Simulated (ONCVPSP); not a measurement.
# Zn (Z = 30): ONCV pseudisation with PBE, scalar-relativistic reference atom.

ONCVPSP 4.0.1 was run on this input:

```
# ATOM AND REFERENCE CONFIGURATION
# atsym  z   nc   nv     iexc    psfile
  Zn 30.00    5    1        4      upf
#
#   n    l    f
    1    0    2.00
    2    0    2.00
    2    1    6.00
    3    0    2.00
    3    1    6.00
    3    2   10.00
#
# PSEUDOPOTENTIAL AND OPTIMIZATION
# lmax
    2
#
#   l,   rc,      ep,       ncon, nbas, qcut
    0    1.10    0.12    4    8    5.80
    1    1.25    0.32    4    8    5.90
    2    1.45    0.00    4    9   11.90
#
# LOCAL POTENTIAL
# lloc, lpopt,  rc(5),   dvloc0
    4    5    0.95    0.00
#
# VANDERBILT-KLEINMAN-BYLANDER PROJECTORs
# l, nproj, debl
    0    2    3.60
    1    2    2.30
    2    2    3.10
#
# MODEL CORE CHARGE
# icmod, fcfact, rcfact
    1    0.75    0.00
#
# LOG DERIVATIVE ANALYSIS
# epsh1, epsh2, depsh
   -3.00    5.00    0.02
#
# OUTPUT GRID
# rlmax, drl
    6.00    0.01
#
# TEST CONFIGURATIONS
# ncnf
    4
# nvcnf
#   n    l    f
    2
    3    2   10.00
    4    0    2.00
#
    2
    3    2   10.00
    4    0    1.00
#
    1
    3    2    9.00
#
    2
    3    2   10.00
    4    1    1.00
#
```

Command:

```bash
oncvpsp.x < Zn.dat > Zn.out
```

The program printed (shortened: citation, most of the input echo, consistency checks and plot data are left out):

```
ONCVPSP  (Optimized Norm-Conservinng Vanderbilt PSeudopotential)
scalar-relativistic version 4.0.1

#   n    l    f        energy (Ha)
    1    0    2.00    -3.5083757E+02
    2    0    2.00    -4.3322074E+01
    2    1    6.00    -3.7653074E+01
    3    0    2.00    -5.5165634E+00
    3    1    6.00    -3.8332522E+00
    3    2   10.00    -1.1339389E+00

Reference configufation results
  iterations    26
  all-electron total energy (Ha)   -1.79497759D+03

Begin loop to  construct optimized pseudo wave functions
and semi-local pseudopoentials for all angular momenta

   Wellstate for l =  0  n =  5
     eigenvalue =   0.1200
     asymptotic potential =   0.6200
     half-point radius =  3.3508

   Wellstate for l =  0  n =  6
     eigenvalue =   3.7200
     asymptotic potential =   4.2200
     half-point radius =  2.3907

Calculating optimized projector #   1

 for l=   0

    Fraction of norm inside rc  0.025890
    Optimizing pswf for qcut=   5.80 a_B^-1,  ecut=  16.79 Ha

optimize: ERROR ps0norm > uunorm, code will stop
```

The run stopped because the continuity conditions at rc already need more norm inside rc than the all-electron wave has, so norm conservation cannot be met.

The run took about 0.6 s on one core of a shared server CPU.
